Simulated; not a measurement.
Am34+, 61 electrons, occupied as [Kr] 4d10 4f14 5s1 (the NIST ground configuration). Calculated with a radial shooting solver on a logarithmic mesh with Libxc functionals: scalar-relativistic Kohn-Sham, PBE, spin-unpolarised, spherical densities, point nucleus.

Unscreened Slater integrals over Kohn-Sham orbitals (cm^-1).

integral    value
F0(5s,5s)  343740
F0(5s,4f)  411090
G3(5s,4f)   48029
F0(5s,4d)  408190
G2(5s,4d)   50004
F0(5s,4p)  410360
G1(5s,4p)   41373
F0(4f,4f)  621550
F2(4f,4f)  325650
F4(4f,4f)  211560
F6(4f,4f)  154460
F0(4f,4d)  601720
F2(4f,4d)  300430
F4(4f,4d)  195120
G1(4f,4d)  321860
G3(4f,4d)  217110
G5(4f,4d)  158020
F0(4f,4p)  609560
F2(4f,4p)  308880
G2(4f,4p)  255050
G4(4f,4p)  184020
F0(4d,4d)  592380
F2(4d,4d)  302500
F4(4d,4d)  204860
F0(4d,4p)  599080
F2(4d,4p)  307830
G1(4d,4p)  386920
G3(4d,4p)  245780
F0(4p,4p)  607310
F2(4p,4p)  316910

Run time: the run behind this took 0.18 s (wall time) on one thread (processor not recorded).
